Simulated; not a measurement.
A set of 12 reactions (substitution), with CCSD(T)/CBS values in kJ/mol:

```csv
reaction,ΔE
`C=[C]([SiH3])[GeH3]` + H₂S → `C=[C](S)[GeH3]` + SiH₄,39.5
`COC(F)F` + CH₃OH → `COC(F)OC` + H–F,-13.5
`OCC1CC1` + NH₃ → `NCC1CC1` + H₂O,-10.7
`COC(C)(O)F` + H–F → `COC(O)(F)F` + CH₄,-0.4
`C#CC[SiH2]F` + NH₃ → `NC[SiH2]F` + `C#C`,75.5
`BC(=O)C=S` + `CCN` → `CCNC=S` + `BC=O`,-54.5
`C[Si](F)(Cl)C#N` + `N=C(N)S` → `CSC(=N)N` + `N#C[SiH](F)Cl`,67.8
`N=C(Cl)BN` + H₂Se → `N=C(Cl)[SeH]` + `BN`,69.9
`CC([SiH3])BF` + `OC(Cl)I` → `COC(Cl)I` + `FBC[SiH3]`,33.5
`FCCC[SiH3]` + H₂S → `FCCCS` + SiH₄,38.9
`CCOC(F)(F)F` + `N#CO` → `CCOC#N` + `OC(F)(F)F`,-6.5
`CSB(C)Br` + `C=C(O)S` → `C=C(S)OC` + `CB(S)Br`,41.3
```

Isolated molecules relaxed with PBE0-D4/def2-TZVP; ΔE leaves out vibrations. CCSD(T)/CBS is the MP2 limit (def2-TZVPP, def2-QZVPP) plus CCSD(T) − MP2 in def2-TZVPP, frozen cores. This one scheme is used for every species. Functionals use def2-TZVPP. B3LYP here is the variant with VWN-RPA as its local correlation; programs differ in this. Elements past krypton have def2 core potentials. For Br, Ge, I, Se outer-core shells are correlated without core-valence functions, which leaves a few kJ/mol of doubt a bond. Scalar relativity is left out up to krypton. Each species was taken in one conformer, which may not be the lowest. Close contacts that the SMILES don't draw, and that count in the energies: O···B 1.72 Å in `BC(=O)C=S`.

(1) Give the mean, mean absolute and largest difference (level minus CCSD(T)/CBS, kJ/mol) for: PBE-D4, B3LYP-D4, ωB97X-V, ωB97M-V, B2PLYP, PBE0, B3LYP, HF/def2-TZVPP, SCS-MP2/def2-TZVPP, CCSD(T)/def2-TZVPP, MP2/def2-QZVPP, SCS-MP2/def2-QZVPP, MP2/CBS(def2), CCSD/CBS(def2). (An estimate is asked.)

The largest T1 diagnostic in the set is 0.021, for `BC=O` (customary mark 0.02).

CCSD(T)/CBS is a level of theory with its own doubt, and the functionals carry their triple-zeta basis error, so these figures describe this set and don't rank the functionals.

Results:

(1) The program gave:
| level | mean | mean absolute | largest |
| --- | --- | --- | --- |
| PBE-D4 | -1.6 | 5.2 | -13.9 |
| B3LYP-D4 | -2.8 | 5.2 | -15.5 |
| ωB97X-V | -2.5 | 5.0 | -17.2 |
| ωB97M-V | -0.5 | 3.4 | -15.5 |
| B2PLYP | -2.5 | 5.1 | -15.8 |
| PBE0 | -1.2 | 5.0 | -18.0 |
| B3LYP | -3.1 | 7.0 | -23.1 |
| HF/def2-TZVPP | -5.1 | 11.1 | -34.0 |
| SCS-MP2/def2-TZVPP | -1.9 | 3.0 | -7.3 |
| CCSD(T)/def2-TZVPP | -0.6 | 2.0 | -7.2 |
| MP2/def2-QZVPP | -0.3 | 3.0 | -8.6 |
| SCS-MP2/def2-QZVPP | -1.5 | 2.1 | -6.9 |
| MP2/CBS(def2) | 0.0 | 3.6 | -8.2 |
| CCSD/CBS(def2) | 0.1 | 1.4 | -2.4 |

Wall times of runs on species here (2 to 14 atoms): PBE-D4/def2-TZVPP single point (44 runs), 0.2 to 4.8 s each on 2 to 4 threads, plus one NVIDIA H100 GPU for 3 of the runs; B97M-V/def2-TZVPP single point (33 runs), 0.45 to 15 s each on 2 to 4 threads, plus one NVIDIA H100 GPU for one of the runs; MP2/def2-QZVPP single point (32 runs), 2.9 to 42 s each on 2 to 4 threads, plus one NVIDIA H100 GPU for 4 of the runs; PBE0-D4/def2-TZVP vibrational analysis (33 runs), 0.8 s to 3.2 min each on 2 to 4 threads, plus one NVIDIA H100 GPU for 4 of the runs. They ran on various AMD EPYC, Arm Neoverse and Intel Xeon processors (where recorded). Some hosts and some GPUs were shared, and the program was a development build.
